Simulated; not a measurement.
Coupled-cluster diagnostics for GeH2Me(NMeEt) (C4H13GeN).

Geometry of the singlet (B3LYP-D4/def2-SVP):

```csv
atom,x (Å),y (Å),z (Å)
Ge1,-1.2680,-0.7985,-0.0037
H2,-0.7182,-2.2512,-0.1258
H3,-2.0174,-0.6662,1.3408
C4,-2.4359,-0.4281,-1.5345
H5,-1.9215,-0.6357,-2.4848
H6,-2.7495,0.6264,-1.5223
H7,-3.3316,-1.0661,-1.4837
N8,0.0615,0.4910,0.0482
C9,0.8177,0.7751,-1.1541
C10,0.7741,0.7211,1.2954
C11,1.9012,-0.2689,1.6167
H12,1.2377,1.7984,-1.1094
H13,1.6683,0.0852,-1.3438
H14,0.1655,0.7353,-2.0411
H15,1.1923,1.7473,1.2715
H16,0.0417,0.7127,2.1218
H17,2.3906,-0.0107,2.5704
H18,1.5136,-1.2975,1.7036
H19,2.6778,-0.2695,0.8348
```

Correlated methods freeze 14 core orbitals; core or outer-core shells of Ge are correlated, in sets that lack core-valence functions.

**Question.** Estimate the CCSD(T) correlation energy, the shares of MP2 and (T), T1 and the reference's ⟨S²⟩ for: charge 0, singlet, own geometry in def2-SVP; and the rough time on 4 threads of Arm Neoverse V2 on a shared host.

**Answer.** 
```csv
state,basis,correlation (eV),MP2 share (%),(T) share (%),T1,⟨S²⟩ (pure),wall time
"charge 0, singlet, own geometry",def2-SVP,-29.742,90.5,2.9,0.009,0.00 (0.00),76 s
```
Customary marks for T1 are 0.02 (closed shells), 0.045 (open shells) and about 0.05 (3d metals). T1 stays under 0.02 throughout.
